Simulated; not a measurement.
Calculated with an electronic-structure code (gas phase, PBE0-D4/def2-TZVP geometries, no zero-point term in ΔE). CCSD(T)/CBS adds triple-zeta CCSD(T) − MP2 to the extrapolated MP2 energy (def2 sets, frozen cores). This one scheme is used for every species. DFT in def2-TZVPP. One conformer a species, not always the lowest.

Reaction (formal exchange of groups at the Si–P bond): `C[Si](N)(F)P` + `BO` → `C[Si](N)(F)BO` + PH₃

`C[Si](N)(F)P`:

Cartesian coordinates in Å:
```
C -0.877 0.084 -1.250
Si 0.269 -0.423 0.118
N 1.775 0.333 -0.112
F 0.348 -2.032 0.071
P -0.346 0.034 2.229
H -0.455 -0.185 -2.223
H -1.051 1.162 -1.235
H -1.839 -0.423 -1.153
H 2.498 0.291 0.588
H 2.154 0.492 -1.031
H -1.593 -0.636 2.111
H -0.884 1.303 1.887
```

`BO`:

Cartesian coordinates in Å:
```
B 0.087 0.094 -0.401
O 0.358 -0.135 0.899
H 1.014 0.368 -1.105
H -1.040 0.023 -0.814
H -0.419 -0.350 1.421
```

`C[Si](N)(F)BO`:

Cartesian coordinates in Å:
```
C -0.739 -0.617 -1.667
Si 0.300 -0.396 -0.140
N -0.429 -1.223 1.160
F 1.754 -0.997 -0.534
B 0.642 1.515 0.455
O 0.631 1.764 1.786
H -0.870 -1.678 -1.896
H -0.264 -0.149 -2.532
H -1.729 -0.174 -1.536
H -0.185 -0.993 2.110
H -0.796 -2.157 1.083
H 0.866 2.427 -0.302
H 0.819 2.679 2.013
```

PH₃:

Cartesian coordinates in Å:
```
P -0.085 -0.288 0.497
H 0.688 -0.806 -0.575
H 0.544 0.984 0.437
H -1.146 0.111 -0.359
```

| species | PBE energy (Eh) |
| --- | --- |
| `C[Si](N)(F)P` | -827.45843 |
| `BO` | -101.81923 |
| `C[Si](N)(F)BO` | -586.27507 |
| PH₃ | -342.98374 |

Question: Work out ΔE.

Answer: ΔE = (-586.27507) + (-342.98374) − (-827.45843) − (-101.81923) = 0.01885 Eh = +11.8 kcal/mol. CCSD(T)/CBS gives +12.9 kcal/mol.

Largest T1 diagnostic among the species: 0.014.

The D4 term adds +0.8 kcal/mol with B3LYP and +0.4 kcal/mol with PBE0; it sums over pairs of atoms, weighted by their polarisabilities, and B3LYP, whose exchange is more repulsive, gets the larger term.

B3LYP here is the variant with VWN-RPA as its local correlation; programs differ in this.

Wall-clock times of runs on species here (4 to 13 atoms): PBE0-D4/def2-TZVPP single point (4 runs), 0.65 to 2.9 s each on 2 to 4 threads, plus one NVIDIA H100 GPU for one of the runs; CCSD(T)/def2-TZVPP single point (4 runs), 1 s to 2.9 min each on 2 to 4 threads, plus one NVIDIA H100 GPU for one of the runs; PBE0-D4/def2-TZVP relaxation (4 runs), 2.5 to 38 s each on 2 to 4 threads, plus one NVIDIA H100 GPU for one of the runs; PBE0-D4/def2-TZVP vibrational analysis (2 runs), 8.5 to 13 s each on 2 threads. They ran on AMD EPYC 7R13 or Arm Neoverse V2 (where recorded). Some hosts and some GPUs were shared, and the program was a development build.
